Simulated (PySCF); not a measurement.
PySCF input (MN15/def2-TZVPD):

```python
from pyscf import gto, scf, dft

mol = gto.M(
    atom='''
    H    -0.00000000   -0.00000000   -1.88531576
    B    -0.00000000   -0.00000000   -0.71513832
    O     0.00000000    0.00000000    0.49908626
    H     0.00000000    0.00000000    1.46831730
    ''',
    basis='def2-tzvpd',
    charge=1,
    spin=0,
    verbose=4,
)

mf = dft.RKS(mol, xc='mn15').density_fit(auxbasis='def2-universal-jkfit')
mf.grids.level = 4
mf.conv_tol = 1e-9
mf.max_cycle = 100
mf.max_memory = 1500
mf.kernel()
if not mf.converged:
    mf = mf.newton()
    mf.kernel(mf.make_rdm1())
mf.analyze()
```

End of the output:

```
Extra cycle  E= -100.920555332255  delta_E= -2.84e-14  |g|= 3.37e-06  |ddm|= 2.14e-05
converged SCF energy = -100.920555332255
**** SCF Summaries ****
Total Energy =                        -100.920555332255191
Nuclear Repulsion Energy =              27.206549996931933
One-electron Energy =                 -186.411361844152026
Two-electron Energy =                   58.284256514964909
Two-electron Coulomb Energy =           71.290379899355727
DFT Exchange-Correlation Energy =      -13.006123384390815
HOMO-LUMO gap [eV] =                    14.140774458200147
**** MO energy ****
MO #1   energy= -19.1882623780722  occ= 2
MO #2   energy= -7.08770152139869  occ= 2
MO #3   energy= -1.42364184757309  occ= 2
MO #4   energy= -1.01385004024278  occ= 2
MO #5   energy= -0.785407452047645 occ= 2
MO #6   energy= -0.774291429713989 occ= 2
MO #7   energy= -0.77429142971398  occ= 2
MO #8   energy= -0.25462754902055  occ= 0
MO #9   energy= -0.254627549020529 occ= 0
MO #10  energy= -0.181197698168138 occ= 0
MO #11  energy= -0.112786157002702 occ= 0
MO #12  energy= -0.0934139462665726 occ= 0
MO #13  energy= -0.0589197142252371 occ= 0
MO #14  energy= -0.0589197142252352 occ= 0
MO #15  energy= -0.0224003864871349 occ= 0
MO #16  energy= 0.00353635434962019 occ= 0
MO #17  energy= 0.00353637181833229 occ= 0
MO #18  energy= 0.0197347800914487 occ= 0
MO #19  energy= 0.0197347800914581 occ= 0
MO #20  energy= 0.0316027256954816 occ= 0
MO #21  energy= 0.0497743799927532 occ= 0
MO #22  energy= 0.0722640500906486 occ= 0
MO #23  energy= 0.0958820376647446 occ= 0
MO #24  energy= 0.0958820376647566 occ= 0
MO #25  energy= 0.126377207537894  occ= 0
MO #26  energy= 0.126377207537918  occ= 0
MO #27  energy= 0.174048670044805  occ= 0
MO #28  energy= 0.204566205777802  occ= 0
MO #29  energy= 0.204566205777829  occ= 0
MO #30  energy= 0.220533888576068  occ= 0
MO #31  energy= 0.232769826672367  occ= 0
MO #32  energy= 0.23276984323368   occ= 0
MO #33  energy= 0.325831569926033  occ= 0
MO #34  energy= 0.330399707012111  occ= 0
MO #35  energy= 0.358231481429866  occ= 0
MO #36  energy= 0.366027844139175  occ= 0
MO #37  energy= 0.366027901960529  occ= 0
MO #38  energy= 0.40479839071014   occ= 0
MO #39  energy= 0.40479839071015   occ= 0
MO #40  energy= 0.49478783652964   occ= 0
MO #41  energy= 0.494787836529642  occ= 0
MO #42  energy= 0.509808798674006  occ= 0
MO #43  energy= 0.635909599993872  occ= 0
MO #44  energy= 0.635909599993919  occ= 0
MO #45  energy= 0.663413411851476  occ= 0
MO #46  energy= 0.800567903902127  occ= 0
MO #47  energy= 0.882117983354465  occ= 0
MO #48  energy= 0.932271568071517  occ= 0
MO #49  energy= 0.932271568071543  occ= 0
MO #50  energy= 1.01823226964497   occ= 0
MO #51  energy= 1.06079285970536   occ= 0
MO #52  energy= 1.29037534903231   occ= 0
MO #53  energy= 1.29037553577104   occ= 0
MO #54  energy= 1.3399384370163    occ= 0
MO #55  energy= 1.33993843701632   occ= 0
MO #56  energy= 1.35765378808758   occ= 0
MO #57  energy= 1.43815979137831   occ= 0
MO #58  energy= 1.43815979137832   occ= 0
MO #59  energy= 1.6115072274389    occ= 0
MO #60  energy= 1.61150778266378   occ= 0
MO #61  energy= 1.61650915147951   occ= 0
MO #62  energy= 1.63163192069339   occ= 0
MO #63  energy= 1.63163192069339   occ= 0
MO #64  energy= 1.72434333245579   occ= 0
MO #65  energy= 1.72434333245583   occ= 0
MO #66  energy= 1.74495181852222   occ= 0
MO #67  energy= 1.74495192896019   occ= 0
MO #68  energy= 1.92172619507994   occ= 0
MO #69  energy= 2.11774094545629   occ= 0
MO #70  energy= 2.27654596035871   occ= 0
MO #71  energy= 2.27654596035873   occ= 0
MO #72  energy= 2.45843718305561   occ= 0
MO #73  energy= 2.45843718305566   occ= 0
MO #74  energy= 2.62677807023494   occ= 0
MO #75  energy= 2.87755934335178   occ= 0
MO #76  energy= 3.04710700922337   occ= 0
MO #77  energy= 3.07341638213762   occ= 0
MO #78  energy= 3.07341638213766   occ= 0
MO #79  energy= 3.33596507749395   occ= 0
MO #80  energy= 3.69137190494541   occ= 0
MO #81  energy= 4.46516382382408   occ= 0
MO #82  energy= 4.70427782858879   occ= 0
MO #83  energy= 4.70427782858883   occ= 0
MO #84  energy= 4.91166160323403   occ= 0
MO #85  energy= 4.91166273792019   occ= 0
MO #86  energy= 5.45559774448333   occ= 0
MO #87  energy= 5.45559774448336   occ= 0
MO #88  energy= 5.93194221695716   occ= 0
MO #89  energy= 5.93194403503292   occ= 0
MO #90  energy= 6.30979821244158   occ= 0
MO #91  energy= 6.30979821244161   occ= 0
MO #92  energy= 6.43202773764673   occ= 0
MO #93  energy= 6.93395562731369   occ= 0
MO #94  energy= 14.0525908281462   occ= 0
MO #95  energy= 42.1492517779255   occ= 0
 ** Mulliken pop on meta-lowdin orthogonal AOs  **
 ** Mulliken pop  **
pop of  0 H 1s            0.82929
pop of  0 H 2s            0.01160
pop of  0 H 3s            0.00442
pop of  0 H 2px           0.00066
pop of  0 H 2py           0.00066
pop of  0 H 2pz           0.00308
pop of  0 H 3px           0.00109
pop of  0 H 3py           0.00109
pop of  0 H 3pz           0.00036
pop of  1 B 1s            1.99954
pop of  1 B 2s            0.84681
pop of  1 B 3s            0.00780
pop of  1 B 4s            0.00079
pop of  1 B 5s            0.00123
pop of  1 B 6s            0.00002
pop of  1 B 2px           0.29742
pop of  1 B 2py           0.29742
pop of  1 B 2pz           0.85776
pop of  1 B 3px           0.01018
pop of  1 B 3py           0.01018
pop of  1 B 3pz           0.01597
pop of  1 B 4px           0.00004
pop of  1 B 4py           0.00004
pop of  1 B 4pz           0.00377
pop of  1 B 3dxy          0.00000
pop of  1 B 3dyz          0.00168
pop of  1 B 3dz^2         0.00177
pop of  1 B 3dxz          0.00168
pop of  1 B 3dx2-y2       0.00000
pop of  1 B 4dxy          0.00000
pop of  1 B 4dyz          0.00085
pop of  1 B 4dz^2         0.00083
pop of  1 B 4dxz          0.00085
pop of  1 B 4dx2-y2       0.00000
pop of  1 B 5dxy          0.00000
pop of  1 B 5dyz          0.00017
pop of  1 B 5dz^2         0.00181
pop of  1 B 5dxz          0.00017
pop of  1 B 5dx2-y2       0.00000
pop of  1 B 4f-3          0.00000
pop of  1 B 4f-2          0.00000
pop of  1 B 4f-1          0.00006
pop of  1 B 4f+0          0.00373
pop of  1 B 4f+1          0.00006
pop of  1 B 4f+2          0.00000
pop of  1 B 4f+3          0.00000
pop of  2 O 1s            1.99983
pop of  2 O 2s            1.38819
pop of  2 O 3s            0.00181
pop of  2 O 4s            0.00133
pop of  2 O 5s            0.00079
pop of  2 O 6s            0.00047
pop of  2 O 2px           1.68094
pop of  2 O 2py           1.68094
pop of  2 O 2pz           1.47302
pop of  2 O 3px           0.00187
pop of  2 O 3py           0.00187
pop of  2 O 3pz           0.00315
pop of  2 O 4px           0.00108
pop of  2 O 4py           0.00108
pop of  2 O 4pz           0.00180
pop of  2 O 5px           0.00030
pop of  2 O 5py           0.00030
pop of  2 O 5pz           0.00166
pop of  2 O 3dxy          0.00000
pop of  2 O 3dyz          0.00067
pop of  2 O 3dz^2         0.00567
pop of  2 O 3dxz          0.00067
pop of  2 O 3dx2-y2       0.00000
pop of  2 O 4dxy          0.00000
pop of  2 O 4dyz          0.00002
pop of  2 O 4dz^2         0.00111
pop of  2 O 4dxz          0.00002
pop of  2 O 4dx2-y2       0.00000
pop of  2 O 5dxy          0.00000
pop of  2 O 5dyz          0.00072
pop of  2 O 5dz^2         0.00117
pop of  2 O 5dxz          0.00072
pop of  2 O 5dx2-y2       0.00000
pop of  2 O 4f-3          0.00000
pop of  2 O 4f-2          0.00000
pop of  2 O 4f-1          0.00078
pop of  2 O 4f+0          0.00229
pop of  2 O 4f+1          0.00078
pop of  2 O 4f+2          0.00000
pop of  2 O 4f+3          0.00000
pop of  3 H 1s            0.50877
pop of  3 H 2s            0.00748
pop of  3 H 3s            0.00800
pop of  3 H 2px           0.00000
pop of  3 H 2py           0.00000
pop of  3 H 2pz           0.00108
pop of  3 H 3px           0.00147
pop of  3 H 3py           0.00147
pop of  3 H 3pz           0.00178
 ** Mulliken atomic charges  **
charge of    0H =      0.14773
charge of    1B =      0.63735
charge of    2O =     -0.25503
charge of    3H =      0.46994

WARN: System has nonzero charge 1; the dipole moment is origin-dependent.
Location of origin: [0. 0. 0.]

Dipole moment(X, Y, Z, Debye): -0.00000,  0.00000, -0.39088
```

It need not be the lowest isomer of its formula.
